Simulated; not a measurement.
Question: The mean radii <r> (bohr) of the occupied orbitals of an atom or ion are listed with their occupations. Calculated with a radial shooting solver on a logarithmic mesh with Libxc functionals: Dirac Kohn-Sham, PBE, spin-unpolarised, spherical densities, finite nucleus; Fermi nuclear charge, rms radius of each element as measured or else 0.836 A^(1/3) + 0.57 fm.

| orbital | occ. | <r> |
|---|---|---|
| 1s1/2 | 2 | 0.01052 |
| 2s1/2 | 2 | 0.04319 |
| 2p1/2 | 2 | 0.03386 |
| 2p3/2 | 4 | 0.04655 |
| 3s1/2 | 2 | 0.1139 |
| 3p1/2 | 2 | 0.1056 |
| 3p3/2 | 4 | 0.1282 |
| 3d3/2 | 4 | 0.1095 |
| 3d5/2 | 6 | 0.1158 |
| 4s1/2 | 2 | 0.2447 |
| 4p1/2 | 2 | 0.2404 |
| 4p3/2 | 4 | 0.2822 |
| 4d3/2 | 4 | 0.2741 |
| 4d5/2 | 6 | 0.2855 |
| 4f5/2 | 6 | 0.2655 |
| 4f7/2 | 8 | 0.2708 |
| 5s1/2 | 2 | 0.4882 |
| 5p1/2 | 2 | 0.4981 |
| 5p3/2 | 4 | 0.5823 |
| 5d3/2 | 4 | 0.6224 |
| 5d5/2 | 6 | 0.6489 |
| 6s1/2 | 2 | 1.026 |
| 6p1/2 | 2 | 1.108 |
| 5f5/2 | 6 | 0.7912 |
| 5f7/2 | 8 | 0.8114 |
| 6p3/2 | 4 | 1.340 |
| 6d3/2 | 4 | 1.721 |

Name the element and its charge. Open shells, if any, fill j = l - 1/2 first.

Answer: Z = 108, hassium, charge +4: Hs4+ in [Rn] 5f14 6d4. The 1s radius gives Z: for a bare nucleus <r> = (2 gamma + 1)/(2Z) with gamma = sqrt(1 - (Z/c)^2), 0.01033 bohr for Z = 108, and screening makes it slightly larger (0.01052 here). The occupations add up to 104, and the charge is Z minus that.

Timing: the calculation behind this took 0.27 s (wall time) on one thread (processor not recorded).
